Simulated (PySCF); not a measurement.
ClHg (SMILES [Cl][Hg+]), charge +1, singlet, geometry from GFN2-xTB (such geometries of metal compounds can be far from the true shape) (core potentials on Hg).

Here is a job for PySCF.
```python
from pyscf import gto, scf, dft

mol = gto.M(
    atom='''
Hg   -0.000000   -0.000000   -0.387345
Cl    0.000000    0.000000    1.822799
''',
    basis='def2-svpd',
    ecp={'Hg': 'def2-svpd'},
    charge=1,
    spin=0,
    verbose=4,
)

mf = dft.RKS(mol)
mf.xc = 'blyp'
mf = mf.density_fit(auxbasis='def2-universal-jkfit')
mf.kernel()
```

Problem. Estimate the number of basis functions that DF-BLYP/def2-SVPD run with PySCF returns for this input.

Solution. 62

Problem. What nuclear repulsion energy does DF-BLYP/def2-SVPD give?

Solution. 81.4066 Eh

Problem. What HOMO energy does DF-BLYP/def2-SVPD give?

Solution. -13.87 eV

Problem. What is the computed total energy (DF-BLYP/def2-SVPD)?

Solution. -613.1808 Eh

Problem. Give the Mulliken (on the basis functions themselves) charges in atom order at the level DF-BLYP/def2-SVPD.

Solution. Hg1 1.11, Cl2 -0.11
